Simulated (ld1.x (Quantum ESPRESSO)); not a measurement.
## Scattering properties, RRKJ potential for mendelevium

* Element: Md (Z = 101)
* Generator: ld1.x (Quantum ESPRESSO) 7.5
* Type: norm-conserving RRKJ (Kleinman–Bylander form)
* Functional: PBE
* Relativity: scalar-relativistic
* Frozen core: [Xe] 4f14 5d10
* Valence charge: 23
* Reference configuration: 5f13 6s2 6p6 6d0 7s1.5 7p0.5
* Partial waves: 6s (bound): rc 1.85 bohr; 6p (bound): rc 2.50 bohr; 5f (bound): rc 1.30 bohr; 6d (bound, empty): rc 4.15 bohr
* Local potential: the d channel
* Core correction: a·sin(br)/r model core inside 1.10 bohr
* rho0: 0.02

Occupied shells without a wave of their own: 7p, 7s. They enter only through the test configuration that unscreens the potential, and ld1.x also counts them in the model core charge.

The phase is arctan(r·u′/u) with u = r·R(r), unwrapped; energies in Ry, scanned from -7 to 5 Ry. A pole is an energy at which the radial function vanishes at the test radius. The pseudo phase is shifted by a multiple of π to meet the all-electron one at the reference energy, and phase errors are pseudo minus all-electron; the curves can meet again beyond the range given. Levels narrower than the energy grid can be missing from the lists of poles.

For each channel, where are the poles, and over which energies does the pseudopotential scatter like the atom?

| channel | radius (bohr) | reference energy (Ry) | poles, all-electron | poles, pseudo | unbroken range about the reference energy with phases within 0.05 rad | phase error 1 Ry above the reference energy (rad) |
| --- | --- | --- | --- | --- | --- | --- |
| s | 4.50 | -4.64 | -0.00, 2.69 | -0.15, 2.33 | below -0.7 | +0.000 |
| p | 4.50 | -1.93 | 0.79, 3.86 | 0.68, 3.52 | below -0.1 | +0.002 |
| d | 4.50 | -0.08 | 0.13, 2.12 | 0.14, 2.28 | below 0.6 | +0.458 |
| f | 4.50 | -0.47 | 1.57, 4.17 | 1.56, 4.36 | below 0.6 | +0.036 |

The potential misses its own reference levels by up to 0.8 eV. ld1.x takes every shell without a wave as core, so the model core holds the 7p, 7s electrons as well and exchange and correlation see them twice. This cancels in the reference configuration, but the file is broken for other ones, and its errors say nothing about a proper core correction.

Phases in the p channel:

```json
{"E (Ry)": "-7.00", "all-electron": "1.485", "pseudo": "1.485"}
{"E (Ry)": "-6.74", "all-electron": "1.483", "pseudo": "1.483"}
{"E (Ry)": "-6.48", "all-electron": "1.482", "pseudo": "1.482"}
{"E (Ry)": "-6.22", "all-electron": "1.480", "pseudo": "1.480"}
{"E (Ry)": "-5.96", "all-electron": "1.478", "pseudo": "1.478"}
{"E (Ry)": "-5.70", "all-electron": "1.475", "pseudo": "1.475"}
{"E (Ry)": "-5.44", "all-electron": "1.473", "pseudo": "1.473"}
{"E (Ry)": "-5.18", "all-electron": "1.470", "pseudo": "1.470"}
{"E (Ry)": "-4.92", "all-electron": "1.468", "pseudo": "1.468"}
{"E (Ry)": "-4.66", "all-electron": "1.465", "pseudo": "1.465"}
{"E (Ry)": "-4.40", "all-electron": "1.461", "pseudo": "1.461"}
{"E (Ry)": "-4.14", "all-electron": "1.458", "pseudo": "1.458"}
{"E (Ry)": "-3.88", "all-electron": "1.454", "pseudo": "1.454"}
{"E (Ry)": "-3.62", "all-electron": "1.449", "pseudo": "1.449"}
{"E (Ry)": "-3.36", "all-electron": "1.444", "pseudo": "1.444"}
{"E (Ry)": "-3.10", "all-electron": "1.438", "pseudo": "1.438"}
{"E (Ry)": "-2.84", "all-electron": "1.431", "pseudo": "1.431"}
{"E (Ry)": "-2.58", "all-electron": "1.423", "pseudo": "1.423"}
{"E (Ry)": "-2.32", "all-electron": "1.413", "pseudo": "1.414"}
{"E (Ry)": "-2.06", "all-electron": "1.397", "pseudo": "1.397"}
{"E (Ry)": "-1.80", "all-electron": "1.399", "pseudo": "1.399"}
{"E (Ry)": "-1.54", "all-electron": "1.377", "pseudo": "1.377"}
{"E (Ry)": "-1.28", "all-electron": "1.352", "pseudo": "1.353"}
{"E (Ry)": "-1.02", "all-electron": "1.318", "pseudo": "1.319"}
{"E (Ry)": "-0.76", "all-electron": "1.262", "pseudo": "1.264"}
{"E (Ry)": "-0.50", "all-electron": "1.155", "pseudo": "1.157"}
{"E (Ry)": "-0.24", "all-electron": "0.855", "pseudo": "0.846"}
{"E (Ry)": "0.02", "all-electron": "-0.417", "pseudo": "-0.528"}
{"E (Ry)": "0.28", "all-electron": "-1.268", "pseudo": "-1.320"}
{"E (Ry)": "0.54", "all-electron": "-1.478", "pseudo": "-1.515"}
{"E (Ry)": "0.80", "all-electron": "-1.574", "pseudo": "-1.612"}
{"E (Ry)": "1.06", "all-electron": "-1.643", "pseudo": "-1.691"}
{"E (Ry)": "1.32", "all-electron": "-1.710", "pseudo": "-1.790"}
{"E (Ry)": "1.58", "all-electron": "-1.806", "pseudo": "-1.990"}
{"E (Ry)": "1.84", "all-electron": "-2.011", "pseudo": "-2.812"}
{"E (Ry)": "2.10", "all-electron": "-2.865", "pseudo": "-4.160"}
{"E (Ry)": "2.36", "all-electron": "-4.166", "pseudo": "-4.466"}
{"E (Ry)": "2.62", "all-electron": "-4.463", "pseudo": "-4.574"}
{"E (Ry)": "2.88", "all-electron": "-4.570", "pseudo": "-4.632"}
{"E (Ry)": "3.14", "all-electron": "-4.628", "pseudo": "-4.671"}
{"E (Ry)": "3.40", "all-electron": "-4.665", "pseudo": "-4.700"}
{"E (Ry)": "3.66", "all-electron": "-4.694", "pseudo": "-4.726"}
{"E (Ry)": "3.92", "all-electron": "-4.718", "pseudo": "-4.751"}
{"E (Ry)": "4.18", "all-electron": "-4.741", "pseudo": "-4.777"}
{"E (Ry)": "4.44", "all-electron": "-4.764", "pseudo": "-4.810"}
{"E (Ry)": "4.70", "all-electron": "-4.791", "pseudo": "-4.857"}
{"E (Ry)": "4.96", "all-electron": "-4.826", "pseudo": "-4.940"}
```

Cost: the calculation behind this needed 2.8 s of wall time on one thread (processor not recorded).
